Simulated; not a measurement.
Db, 105 electrons, occupied as [Rn] 5f14 6d3 7s2. Method: scalar-relativistic Kohn-Sham, LDA (Slater exchange, Perdew-Wang correlation), spin-polarised, spherical densities, finite nucleus; open shells are filled with parallel spins first (spin-orbit coupling, left out, can overturn this in heavy ions); Fermi nuclear charge, rms radius 5.96 fm (estimated from 0.836 A^(1/3) + 0.57 fm); hard spherical wall at 1.5 bohr; computed with a radial shooting solver on a logarithmic mesh with Libxc functionals.

Normalised radial functions P(r) = r R(r), r in bohr:

```
   r/bohr * 5f down, o 6d up, + 7s up (the largest magnitude, 1.25, reaches the edge; | marks zero, & curves that meet)
0.0006195                             &  +
0.0008003                             &  +
 0.001034                             &   +
 0.001335                             &   +
 0.001725                             &    +
 0.002228                             &    +
 0.002878                             &     +
 0.003688                             &     +
 0.004765                             &     +
 0.006155                             &    +
  0.00795                             &  +
  0.01027                             &+
  0.01327                            +*o
  0.01714                         +   *o
  0.02214                      +      * o
  0.02859                     +       *   o
  0.03694                      +      |*    o
  0.04771                            +|*       o
  0.06163                             |  *  +    o
  0.07962                             |    *     &
   0.1028                             |      o*+
   0.1328                            &|          *
   0.1716                + o          |             *
   0.2199              o+             |            *
   0.2841                    o        | +     *
   0.3669                          *  |      o           +
    0.474             *               |             +      o
   0.6123    *          +             |                 o
   0.7909  * +                    o   |
    1.022  o    *                     |       +
     1.32         o         *         |                         +
```

5f down: eigenvalue 133.14 eV, 1 radial node at r = 0.343 bohr, <r> = 0.796 bohr, 90 % of the charge inside 1.13 bohr. 6d up: eigenvalue 255.27 eV, 3 radial nodes at r = 0.129, 0.331, 0.764 bohr, <r> = 0.931 bohr, 90 % of the charge inside 1.28 bohr. 7s up: eigenvalue 449.77 eV, 6 radial nodes at r = 0.0118, 0.0504, 0.130, 0.277, 0.542, 0.975 bohr, <r> = 0.913 bohr, 90 % of the charge inside 1.32 bohr.

The calculation behind this took 0.34 s (wall time) on one thread (processor not recorded).
